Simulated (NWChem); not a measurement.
System: Al2Cl4F2; SMILES of its parts [F][Al]([Cl])[Cl].[F][Al]([Cl])[Cl]

```xyz
8

Al     0.0000     1.4050     0.0000
Al     0.0000    -1.4050     0.0000
F      0.0000     0.0000     1.1688
Cl     1.8367     2.3722     0.0000
Cl    -1.8367     2.3722     0.0000
F      0.0000     0.0000    -1.1688
Cl     1.8367    -2.3722     0.0000
Cl    -1.8367    -2.3722     0.0000
```
Atoms are numbered in this order, from 1.

Computed with NWChem. All runs use the structure optimised with PBE0/def2-SVP. GIAO values for the isolated, static molecule; σ is the absolute isotropic shielding, δ = σ(reference) − σ with the isolated reference molecule computed at the same levels (19F: trichlorofluoromethane).

Problem. Among these, which level gives the highest value of “δ F3 (ppm)”?
A) LDA (Slater exchange, VWN5)/pcSseg-1
B) BHandHLYP/pcSseg-1
C) PBE0/pcSseg-1

Solution. B, BHandHLYP/pcSseg-1. Values: LDA (Slater exchange, VWN5)/pcSseg-1 -158.0; PBE0/pcSseg-1 -148.8; BHandHLYP/pcSseg-1 -136.4
